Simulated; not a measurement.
F VIII, 2 electrons, occupied as 1s1 7p1 (not the ground configuration).

Calculated with a radial shooting solver on a logarithmic mesh with Libxc functionals: scalar-relativistic Kohn-Sham, SCAN, spin-polarised, spherical densities, finite nucleus; open shells are filled with parallel spins first; meta-GGA in the generalised Kohn-Sham scheme; Fermi nuclear charge, rms radius 2.8976 fm.

Energy parts (eV):
part                     energy
total                 -1121.352
kinetic                1123.515
electron-nucleus      -2249.072
Hartree                  82.418
exchange-correlation    -78.213

Orbitals (lengths in bohr, moments of r in powers of bohr):
orbital  occ.  eigenvalue (eV)   <1/r>    <r^2>     <r>
1s up       1        -1048.260   9.017  0.03711  0.1667
7p up       1         -17.1953  0.1664    89.81   8.961

The highest occupied level is 7p up at -17.195 eV. The electron density at the nucleus is 240.6 e/bohr^3 (large components only). Spin moment in Bohr magnetons: 2.

Time and hardware: the calculation behind this took 0.1 s (wall time) on one thread (processor not recorded).
